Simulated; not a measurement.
`C#C[SiH](O)F` + H–F → `C#C[SiH](F)F` + H₂O at 298.15 K and 1 bar (ligand exchange at the Si–O bond).

Computed with an electronic-structure code on PBE0-D4/def2-TZVP structures; ΔE is electronic, products minus reactants. CCSD(T)/CBS is the MP2 limit (def2-TZVPP, def2-QZVPP) plus CCSD(T) − MP2 in def2-TZVPP, frozen cores. This one scheme is used for every species. Each species was taken in one conformer, which may not be the lowest.

| species | CCSD(T)/CBS energy (Eh) | H − E (kJ/mol) | S (J/(mol·K)) |
| --- | --- | --- | --- |
| `C#C[SiH](O)F` | -542.02392 | 138.7 | 326.9 |
| H–F | -100.39570 | 33.5 | 173.6 |
| `C#C[SiH](F)F` | -566.05448 | 107.5 | 318.5 |
| H₂O | -76.37941 | 66.4 | 188.7 |

H − E and S are ideal-gas, rigid-rotor, harmonic terms from PBE0-D4/def2-TZVP, for one conformer and one mirror image of each species. 1 Eh = 2625.50 kJ/mol, R = 8.31446 J/(mol·K).

Task: By hand: ΔE, ΔH, ΔS and ΔG.

Result: ΔE = (-566.05448) + (-76.37941) − (-542.02392) − (-100.39570) = -0.01427 Eh = -37.5 kJ/mol. Δ(H − E) = 107.5 + 66.4 − 138.7 − 33.5 = 1.7, so ΔH = -35.8 kJ/mol. ΔS = 318.5 + 188.7 − 326.9 − 173.6 = 6.7 J/(mol·K). ΔG = -35.8 − 298.15 × (6.7)/1000 = -37.8 kJ/mol.

Task: By hand: the equilibrium constant, and the temperature at which ΔG would vanish if ΔH and ΔS stayed fixed.

Result: log₁₀ K = −ΔG/(RT ln 10) = 6.6. ΔH and −TΔS have one sign here, so there is no such temperature.

The number of gas molecules stays the same, so ΔS is small and ΔH decides. A doubt of 5 kJ/mol in ΔE shifts log₁₀ K by 0.9 here. Other conformers and mirror images would add mixing entropy, several J/(mol·K) or more a flexible species. These are equilibria of isolated gas molecules and say nothing of rates. Largest T1 diagnostic: 0.013 (customary marks: 0.02 for closed shells, 0.045 for open ones).

ΔS is within the doubt of such terms, so its sign, and with it that verdict, could turn.

Wall-clock times of runs on species here (2 to 8 atoms): CCSD(T)/def2-QZVPP single point (2 runs), 0.75 to 1.4 s each; PBE0-D4/def2-TZVPP single point (4 runs), 0.15 to 3.4 s each; PBE0-D4/def2-TZVP relaxation (4 runs), 0.76 to 39 s each; CCSD(T)/def2-TZVPP single point (4 runs), 0.25 s to 2.1 min each; MP2/def2-QZVPP single point (2 runs), 16 to 23 s each; PBE0-D4/def2-TZVP vibrational analysis (4 runs), 0.8 s to 2.5 min each. They ran on 2 threads of Arm Neoverse V1 (where recorded). Some hosts were shared with other jobs. The program was a development build.
